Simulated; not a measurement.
A geometry optimisation was started from the structure below. H6Si4, drawn as [SiH][Si](=[SiH2])[SiH3].

```xyz
10

Si     1.8144    -0.5284    -0.1944
Si    -1.8295    -0.8264     0.2919
Si    -0.5503     2.4907    -0.6982
Si    -0.2427     0.3385    -0.1893
H      2.4014    -0.3830    -1.5345
H      2.6458     0.1835     0.7873
H      1.7425    -1.9535     0.1610
H     -1.6230    -2.2419     0.6317
H     -3.1838    -0.2540     0.3007
H     -1.1748     3.1745     0.4437
```
Charge 0, spin multiplicity 1.

Calculation: PBE0/def2-TZVP, restricted as run.

After 48 energy evaluations the energy has fallen by 35.3 kcal/mol and it rearranges. Against the intended bonding: Newly counted as bonds: Si2–H10 (4.06 → 1.62 Å). The end point (Cs): minimum.

Final geometry:
```xyz
10

Si     2.2308    -0.5958    -0.1107
Si    -1.8697     0.0054     0.4449
Si    -1.0710     2.0310    -1.1911
Si     0.1793     0.4400    -0.3462
H      3.2377     0.1528    -0.9041
H      2.6299    -0.6024     1.3202
H      2.1480    -1.9945    -0.6040
H     -2.7536    -1.0582    -0.1025
H     -2.2964     0.3215     1.8341
H     -2.4350     1.2999    -0.3406
```

Another start of this set ends 23.4 kcal/mol lower at this level ([SiH]1=[SiH][SiH2][SiH2]1; C2v). Bonds are judged by distance (1.2 times the sum of covalent radii, 1.32 for bridging hydrogen, 1.5 where pieces are held stiffly; atoms across a flat four-ring of two O, N, S or halogen bridges, and doubly bridged s-block atoms, are not joined).
